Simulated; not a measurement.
Reactions of Ge₃H₁₂Si₂ (`[SiH3][GeH2][SiH2][GeH2][GeH3]`).

Computed with an electronic-structure code on PBE0-D4/def2-TZVP structures; ΔE is electronic, products minus reactants. CCSD(T)/CBS adds triple-zeta CCSD(T) − MP2 to the extrapolated MP2 energy (def2 sets, frozen cores). This one scheme is used for every species. DFT in def2-TZVPP. Elements past krypton have def2 core potentials. For Ge, Te outer-core shells are correlated without core-valence functions, which leaves a few kJ/mol of doubt a bond. Scalar relativity is left out up to krypton. One conformer a species, not always the lowest.

| reaction | ωB97M-V (kJ/mol) | PBE-D4 (kJ/mol) | CCSD(T)/CBS(def2) (kJ/mol) |
| --- | --- | --- | --- |
| `[SiH3][GeH2][SiH2][GeH2][GeH3]` + `OB(O)[TeH]` → `OB(O)[Te][SiH3]` + `[GeH3][SiH2][GeH2][GeH3]` | -41 | -37 | -41 |
| `[SiH3][GeH2][SiH2][GeH2][GeH3]` + `NCS` → `[SiH3]NCS` + `[GeH3][SiH2][GeH2][GeH3]` | -26 | -12 | -22 |
| `[SiH3][GeH2][SiH2][GeH2][GeH3]` + `OB1N[SiH2]1` → `[SiH3]OB1N[SiH2]1` + `[GeH3][SiH2][GeH2][GeH3]` | -72 | -50 | -70 |
| `[SiH3][GeH2][SiH2][GeH2][GeH3]` + fluoromethane → `F[CH2][GeH2][GeH3]` + `[SiH3][GeH2][SiH3]` | 58 | 67 | 64 |
| `[SiH3][GeH2][SiH2][GeH2][GeH3]` + H–F → `[F][GeH2][GeH3]` + `[SiH3][GeH2][SiH3]` | -24 | -8 | -9 |
| `[SiH3][GeH2][SiH2][GeH2][GeH3]` + `BO` → `BO[SiH3]` + `[GeH3][SiH2][GeH2][GeH3]` | -56 | -33 | -54 |
| `[SiH3][GeH2][SiH2][GeH2][GeH3]` + `CC[Si]O` → `CC[Si]O[SiH3]` + `[GeH3][SiH2][GeH2][GeH3]` | -68 | -45 | -67 |
| `[SiH3][GeH2][SiH2][GeH2][GeH3]` + `[CH2]1[NH][AlH]1` → `[SiH3][N]1[CH2][AlH]1` + `[GeH3][SiH2][GeH2][GeH3]` | -46 | -29 | -44 |
| `[SiH3][GeH2][SiH2][GeH2][GeH3]` + `[SiH3][GeH3]` → `[SiH3][GeH2][SiH2][GeH2][SiH3]` + digermane | 1 | 0 | 1 |

Largest T1 diagnostic: 0.015, for `[CH2]1[NH][AlH]1`.

Wall-clock times of runs on species here (2 to 17 atoms): PBE0-D4/def2-TZVPP single point (22 runs), 0.15 to 6 s each on 2 to 4 threads, plus one NVIDIA H100 GPU for 3 of the runs; PBE0-D4/def2-TZVP vibrational analysis (17 runs), 1.2 s to 5.2 min each on 2 to 4 threads, plus one NVIDIA H100 GPU for one of the runs. They ran on various AMD EPYC and Arm Neoverse processors (where recorded). Some hosts and some GPUs were shared with other jobs. The program was a development build.
